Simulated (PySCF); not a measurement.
## 19F chemical shifts

- σ from GIAO-PBE0/pcSseg-1
- GFN2-xTB geometry
- run in PySCF 2.14
- gas phase, fast rotation and ring inversion assumed for equivalent nuclei, one computed conformer, non-relativistic

Shieldings were converted by a linear fit to measured shifts: 19F: δ = 146.13 − 0.903σ +14.6 on sp3 carbon (rms 6.0 ppm, 223 shifts, 7.0 ppm with the 5 outliers that the fit left out vs CFCl3, solution or neat liquid). A few per cent of atoms miss by over 2 rms, more outside the fitted compound classes.

Task: Give the 19F shifts of `CC[C@@H](F)C=S`, `C=CC[SiH2]O/C=C/F`, `CC[SiH2]C(=O)/C=C\F`, `O=C(Cl)C(F)(F)C(F)(F)C(=O)Cl`.

Result: 
```json
{"compound": "CC[C@@H](F)C=S", "environment": "fluorine on an sp3 carbon", "δ (ppm)": "-183.0"}
{"compound": "C=CC[SiH2]O/C=C/F", "environment": "vinylic fluorine", "δ (ppm)": "-178.4"}
{"compound": "CC[SiH2]C(=O)/C=C\\F", "environment": "vinylic fluorine", "δ (ppm)": "-104.0"}
{"compound": "O=C(Cl)C(F)(F)C(F)(F)C(=O)Cl", "environment": "fluorine of a CF2 group (×4)", "δ (ppm)": "-111.2"}
```

Task: Match the shifts -96.7, -110.5, -179.2, -200.6, -228.3 ppm to `N#C[C@@H](F)C(N)=S`, `N[Si@@H]1CC[C@@H]1F`, `FCc1ncns1`, `CO[Si@@H]1CC=C(F)C1`, `CO[SiH2]/C=C\C=C\F`.

Result: -96.7: CO[Si@@H]1CC=C(F)C1 (vinylic fluorine); -110.5: CO[SiH2]/C=C\C=C\F (vinylic fluorine); -179.2: N#C[C@@H](F)C(N)=S (fluorine on an sp3 carbon); -200.6: N[Si@@H]1CC[C@@H]1F (fluorine on an sp3 carbon); -228.3: FCc1ncns1 (fluorine on an sp3 carbon).

Run times: 9 timed runs behind this (PBE0/pcSseg-1 NMR shielding; inputs of 10 to 17 atoms) needed 14 s to 1.9 min of wall time each (median 45 s), on one thread of various Arm Neoverse and Intel Xeon processors (where recorded). Some hosts were shared, so the times are rough.
